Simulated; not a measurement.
Reaction R1 → P1, each structure at its B3LYP-D3(BJ)/def2-TZVP stationary point, reached from a drawn start; harmonic modes at that level show minima.
R1, BH7O2Sn (SMILES B[O][SnH3].O) (charge 0, multiplicity 1):
```xyz
11

O      0.62773     0.02825     0.34209
Sn    -1.37327    -0.29986     0.27809
H     -1.69801    -0.95465     1.82726
H     -1.61091    -1.44113    -0.95984
H     -2.09086     1.21993     0.04224
B      1.45443    -0.20168     1.37198
H      1.04663    -0.65451     2.40956
H      2.61803     0.05498     1.23100
O      0.02748     0.97534    -2.15682
H      0.32485     0.48509    -2.92949
H      0.67369     0.78833    -1.45607
```
P1, BH7O2Sn (SMILES BO.[OH][SnH3]) (charge 0, multiplicity 1):
```xyz
11

B     -2.0283    -0.9720     1.4224
H     -2.7033    -1.8657     1.8421
H     -2.5178     0.0729     1.0815
O     -0.7044    -1.1662     1.3376
H     -0.2122    -0.3934     0.9830
Sn     1.6800     0.4971    -1.4715
H      2.6890     1.8462    -1.7570
H      0.5590     0.2547    -2.7376
H      2.5161    -0.9069    -1.0092
O      0.6259     0.9158     0.1819
H      0.0961     1.7174     0.1269
```

P less R. No zero-point or thermal terms; no spin–orbit coupling. One arrangement of each flexible species, with no search for the lowest. No counterpoise correction.

Cores are frozen in the correlated methods. In cc and def2 sets filled d and f shells under p-block atoms count as core.

The values were computed with an electronic-structure code (Gaussian orbitals). Each number belongs to the level named beside it. Elements past Kr take the def2 small-core potentials, without spin–orbit coupling.

Total energies in hartree:

| structure | PBE/def2-TZVPPD | r2SCAN/def2-TZVPPD | CCSD(T)/def2-TZVPPD |
|---|---|---|---|
| R1 | -393.692339 | -393.898890 | -392.740815 |
| P1 | -393.693939 | -393.898816 | -392.739586 |

Work out the reaction energy at each level in kcal/mol (1 hartree = 627.50947 kcal/mol), and say how far PBE/def2-TZVPPD lies from CCSD(T)/def2-TZVPPD.


- PBE/def2-TZVPPD: (-393.693939) − (-393.692339) = -0.001600 hartree = -1.00 kcal/mol
- r2SCAN/def2-TZVPPD: (-393.898816) − (-393.898890) = 0.000074 hartree = 0.05 kcal/mol
- CCSD(T)/def2-TZVPPD: (-392.739586) − (-392.740815) = 0.001229 hartree = 0.77 kcal/mol
PBE/def2-TZVPPD less CCSD(T)/def2-TZVPPD: -1.77 kcal/mol, and the two differ in sign. CCSD(T)/def2-TZVPPD is the level counted from, the highest shown, and no exact or measured value.

The program is a quantum-chemistry and plane-wave code.
